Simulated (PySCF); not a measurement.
Spectra and structures to be paired. Method used: PySCF 2.14.0, density-fitted response routines, TDDFT wB97X-D/def2-SVPD, vertical, gas phase, core orbitals frozen in the response. Geometries: GFN2-xTB; one conformer of each isolated species. Triplets are in the Tamm–Dancoff approximation. Ions are computed without counter-ions or solvent.

A. `N#[NH+]`
B. `O=CN1[SiH2]N[SiH2]1`
C. `C=CC(=O)F`

Lowest singlet levels (six at most, fewer where fewer were computed) with oscillator strengths:

1. 5.23 eV (f 0.000); 6.45 eV (f 0.313); 7.50 eV (f 0.001); 8.15 eV (f 0.001); 8.31 eV (f 0.054); 8.70 eV (f 0.063); T1 3.88 eV
2. 9.65 eV (f 0.000); 10.17 eV (f 0.000 summed over 2 states); 10.28 eV (f 0.069 summed over 2 states); 14.65 eV (f 0.007); 15.01 eV (f 0.004 summed over 2 states); T1 7.86 eV
3. 5.55 eV (f 0.001); 5.78 eV (f 0.011); 6.27 eV (f 0.001); 6.56 eV (f 0.001); 7.06 eV (f 0.000); 7.30 eV (f 0.000); T1 5.10 eV

Task: Which spectrum belongs to which structure?

Result: 1 = C, 2 = A, 3 = B.
- A: S1 at 9.65 eV, HOMO-2/HOMO-1→LUMO/LUMO+1 (100%); Löwdin shares by element: HOMO nitrogen 99%; LUMO (one of a set within 0.03 eV) nitrogen 96%; HOMO -24.30 and LUMO -8.16 eV; point group C∞v, 3 of its 8 listed states under f = 0.0005.
- B: S1 at 5.55 eV, HOMO→LUMO+2 (97%); Löwdin shares by element: HOMO oxygen 68%, carbon 15%, hydrogen 8% or more, nitrogen 6% or more; LUMO silicon 44%, nitrogen 9% or more, hydrogen 9% or more (atoms not listed hold the other 38%); HOMO -9.46 and LUMO 0.86 eV; point group Cs, 2 of its 6 listed states under f = 0.0005.
- C: S1 at 5.23 eV, HOMO-1→LUMO (94%); Löwdin shares by element: HOMO carbon 78%, oxygen 14%; LUMO carbon 70%, oxygen 15% (atoms not listed hold the other 15%); HOMO -10.89 and LUMO -0.41 eV; point group Cs, 1 of its 6 listed states under f = 0.0005.

A slash joins orbitals within 0.01 eV of each other, whose weights are summed (≥ marks a lower bound).

Cost: 3 timed runs behind this (TDDFT wB97X-D/def2-SVPD; inputs of 3 to 12 atoms) took 0.7 to 25 s of wall time each, on one thread (processor not recorded).
